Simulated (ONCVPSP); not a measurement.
PBE ONCV dataset for Fr, scalar-relativistic all-electron reference.

ONCVPSP 4.0.1 input, shortened (lines: element, Z, core and valence counts, functional; n l f; lmax; l rc ep ncon nbas qcut; lloc lpopt rc5 dvloc0; l nproj debl; icmod fcfact rcfact), PBE, scalar-relativistic:

```
  Fr 87.00   13    3        4      upf
    1    0    2.00
    2    0    2.00
    2    1    6.00
    3    0    2.00
    3    1    6.00
    3    2   10.00
    4    0    2.00
    4    1    6.00
    4    2   10.00
    4    3   14.00
    5    0    2.00
    5    1    6.00
    5    2   10.00
    6    0    2.00
    6    1    6.00
    7    0    1.00
    2
    0    4.96    0.00    3    7    4.00
    1    2.65    0.00    4    7    6.20
    2    3.60    0.44    4    8    2.90
    4    3    1.95    0.00
    0    2    2.00
    1    2    2.40
    2    2    2.20
    0    0.00    0.00
```

In the d channel the program set the typed energies aside and used 0.050, 2.250 Ha.

* Cutoffs needed: 9.8 Ha and 12 Ha (the cutoffs (Ha) at which the residual kinetic energy of the hardest occupied pseudo-wave falls to 1 and 0.1 mHa per electron)
* Ghost test: no bound ghost flagged; no localised positive-energy state flagged
* Largest excitation error: -408 meV (all-electron minus pseudo) for 6s1 6p6 7s1, out of 4 test configurations

Timing: the ONCVPSP run behind this took 4.7 s of wall time on one thread (processor not recorded).
